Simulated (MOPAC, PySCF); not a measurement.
Zn2O2 cluster started as a rhombus, neutral singlet in the gas phase. The multiplicity was assumed; other spin states weren't computed.

Z-matrix (Å, degrees):
```
Zn
O 1 1.8750
O 1 1.8750 2 103.65
Zn 3 1.8750 1 76.35 2 0.00
```
Charge 0, spin multiplicity 1.

All levels are single points at this geometry (PBE0-D3(BJ)/def2-SVP); Pople sets use spherical d functions. Orbital energies aren't observables, and empty levels follow the basis.

| level | HOMO (eV) | LUMO (eV) | gap (eV) | dipole (D) | vertical IE, Delta-SCF (eV) |
|---|---|---|---|---|---|
| B3LYP-D3(BJ)/def2-SVP in PySCF | -5.81 | -3.36 | 2.45 | 0.00 | 8.24 |
| B3LYP/3-21G in PySCF | -5.55 | -3.62 | 1.93 | 0.00 | – |
| B3LYP/6-311+G** (LANL2DZ on Zn) in PySCF | -6.44 | -3.57 | 2.87 | 0.00 | – |
| B3LYP/LANL2DZ in PySCF | -6.18 | -3.57 | 2.61 | 0.00 | – |
| HF/3-21G in PySCF | -8.93 | -0.57 | 8.36 | 0.00 | – |
| HF/6-31G* (LANL2DZ on Zn) in PySCF | -9.55 | -0.41 | 9.14 | 0.00 | – |
| HF/STO-3G in PySCF | -5.86 | 4.73 | 10.59 | 0.00 | – |
| PM3 in MOPAC | -10.45 | -1.89 | 8.56 | 0.00 | – |
| PM7 in MOPAC | -8.37 | -0.85 | 7.52 | 0.00 | – |
